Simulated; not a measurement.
Reactions of H4O2SiZn (`[OH][Zn][O][SiH3]`).

Calculated with an electronic-structure code (gas phase, PBE0-D4/def2-TZVP geometries, no zero-point term in ΔE). CCSD(T)/CBS is the MP2 limit (def2-TZVPP, def2-QZVPP) plus CCSD(T) − MP2 in def2-TZVPP, frozen cores. This one scheme is used for every species. DFT in def2-TZVPP. For Ge, Se outer-core shells are correlated without core-valence functions, which leaves a few kJ/mol of doubt a bond. Scalar relativity is left out up to krypton. One conformer a species, not always the lowest.

```tsv
reaction	ωB97M-V (eV)	PBE-D4 (eV)	MP2/CBS(def2) (eV)	RPA@PBE/def2-TZVPP (eV)	CCSD(T)/CBS(def2) (eV)
`[OH][Zn][O][SiH3]` + H–F → `[F][Zn][O][SiH3]` + H₂O	-0.32	-0.28	-0.26	-0.27	-0.30
`[OH][Zn][O][SiH3]` + `[F][GeH2][O][SiH3]` → `[SiH3][O][Zn][O][SiH3]` + `[OH][GeH2][F]`	-0.07	-0.05	-0.07	-0.07	-0.08
`[OH][Zn][O][SiH3]` + NH₃ → `[NH2][Zn][O][SiH3]` + H₂O	0.19	0.18	0.18	0.21	0.19
`[OH][Zn][O][SiH3]` + `O[SiH3]` → `[SiH3][O][Zn][O][SiH3]` + H₂O	-0.20	-0.15	-0.25	-0.24	-0.26
`[OH][Zn][O][SiH3]` + H₂Se → `[OH][Zn][SeH]` + `O[SiH3]`	-0.60	-0.64	-0.61	-0.40	-0.59
```

Largest T1 diagnostic: 0.017, for `[F][Zn][O][SiH3]`.

Wall times of runs on species here: PBE0-D4/def2-TZVP vibrational analysis (12 runs), 0.8 s to 2.7 min each. They ran on 2 to 4 threads of various AMD EPYC and Arm Neoverse processors (where recorded), plus one NVIDIA H100 GPU for one of the runs. Some shared hosts and GPUs; development build.
